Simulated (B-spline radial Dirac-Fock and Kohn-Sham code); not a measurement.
**Lr⁷⁺: L3-M23M23 lines in intermediate coupling**

System: the Lr⁷⁺ ion in the configuration [Rn] 5f10.

Input of the calculation (task.json; shells as n, l, electrons):

```json
{"items": [{
  "Z": 103,
  "q": 7,
  "cfg": [[1, 0, 2], [2, 0, 2], [2, 1, 6], [3, 0, 2], [3, 1, 6], [3, 2, 10], [4, 0, 2], [4, 1, 6], [4, 2, 10], [4, 3, 14], [5, 0, 2], [5, 1, 6], [5, 2, 10], [5, 3, 10], [6, 0, 2], [6, 1, 6]],
  "A": 266,
  "rrms": 5.9465,
  "do": ["binding", "quiet", "double"]
}]}
```

Run with: `python xray_run.py task.json out`

The computed values come from a radial B-spline solver: multi-electron Dirac-Fock with separately optimised hole states, Breit and Lamb-shift corrections added in first order. The two-hole levels come from diagonalising the Coulomb interaction among the jj configurations; intensities are independent-particle Coulomb rates. Kinetic energies are from the vacuum level. No correlation. Open outer shells are spectators and are not coupled to the holes.

| kinetic energy (eV) | J | leading jj holes (weight) | leading LS term (weight) | intensity (%) |
| --- | --- | --- | --- | --- |
| 7134.1 | 0 | M2M2 (1.00) | ³P0 (0.66) | 0.1 |
| 8764.6 | 2 | M2M3 (1.00) | ¹D2 (0.67) | 34.5 |
| 8778.4 | 1 | M2M3 (1.00) | ³P1 (1.00) | 15.0 |
| 10363.9 | 0 | M3M3 (1.00) | ¹S0 (0.66) | 12.0 |
| 10392.1 | 2 | M3M3 (1.00) | ³P2 (0.67) | 38.5 |

The strongest line, by its leading LS label ³P2, lies at 10392.1 eV. The mean weight of the leading component is 1.00 in jj and 0.73 in LS coupling, so jj labels describe these levels better.

Run: 41 s of CPU time on 1 thread of Intel(R) Xeon(R) 6975P-C (shared host), peak memory 0.63 GiB.
